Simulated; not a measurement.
Bk3+, 94 electrons, occupied as [Rn] 5f8 (the NIST ground configuration). Calculated with a radial shooting solver on a logarithmic mesh with Libxc functionals: Dirac Kohn-Sham, SOGGA, spin-unpolarised, spherical densities, finite nucleus; open shells fill j = l - 1/2 first; Fermi nuclear charge, rms radius 5.82 fm (estimated from 0.836 A^(1/3) + 0.57 fm).

Unscreened Slater integrals over Kohn-Sham orbitals (cm^-1). Large and small components are both included.

integral,value
"F0(5f7/2,5f7/2)",169130
"F2(5f7/2,5f7/2)",83521
"F4(5f7/2,5f7/2)",54327
"F6(5f7/2,5f7/2)",39807
"F0(5f7/2,5f5/2)",171390
"F2(5f7/2,5f5/2)",84693
"F4(5f7/2,5f5/2)",55122
"G2(5f7/2,5f5/2)",84572
"G4(5f7/2,5f5/2)",55059
"G6(5f7/2,5f5/2)",40360
"F0(5f7/2,6p3/2)",132460
"F2(5f7/2,6p3/2)",57794
"G2(5f7/2,6p3/2)",37192
"G4(5f7/2,6p3/2)",27572
"F0(5f7/2,6p1/2)",147040
"G4(5f7/2,6p1/2)",37244
"F0(5f5/2,5f5/2)",173750
"F2(5f5/2,5f5/2)",85978
"F4(5f5/2,5f5/2)",56010
"F0(5f5/2,6p3/2)",133410
"F2(5f5/2,6p3/2)",57264
"G2(5f5/2,6p3/2)",35656
"G4(5f5/2,6p3/2)",26614
"F0(5f5/2,6p1/2)",148370
"G2(5f5/2,6p1/2)",50214
"F0(6p3/2,6p3/2)",116800
"F2(6p3/2,6p3/2)",64108
"F0(6p3/2,6p1/2)",124710
"G2(6p3/2,6p1/2)",63415
"F0(6p1/2,6p1/2)",135380

Cost: the run behind this needed 0.26 s of wall time on one thread (processor not recorded).
